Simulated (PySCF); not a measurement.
# C₆ coefficients of unlike pairs at PBE

Calculated with PySCF 2.14 from the dipole response of each species, C₆(A,B) = (3/π) ∫ α_A(iu) α_B(iu) du, in atomic units, from isotropic polarisabilities. For ions this is the dispersion term alone; charge-induced terms of lower order in 1/R come first.

| species | configuration | basis | relativity | α (bohr³) | C₆ (like pair) |
| --- | --- | --- | --- | --- | --- |
| Cr+ | [Ar] 3d5 (6S) | aug-cc-pVDZ (7s6p4d2f) | none | 14.22 | 51.34 |
| Rn | [Rn] (1S) | aug-cc-pwCVTZ-PP with ECP60MDF (8s7p6d4f1g) | core potential | 35.44 | 440.0 |
| Li+ | 1s2 (1S) | aug-cc-pVTZ with one added diffuse shell each of s, p, d, f type (6s5p4d3f) | none | 0.1423 | 0.03350 |
| F(3+) | [He] 2s2 2p2 (3P) | aug-cc-pV5Z (7s6p5d4f3g2h) | none | 0.9419 | 0.8513 |

Task: Estimate C₆ for Rn with Cr+.

Result: The integral gives 149.2. The combination rule 2 C_A C_B / (C_A α_B/α_A + C_B α_A/α_B) gives 148.4 and the geometric mean 150.3.

No spin-orbit coupling is included.

The other pairs:

```tsv
pair	C₆
F(3+), Rn	17.43
F(3+), Cr+	5.985
Li+, Cr+	1.084
Li+, Rn	3.123
F(3+), Li+	0.1661
```
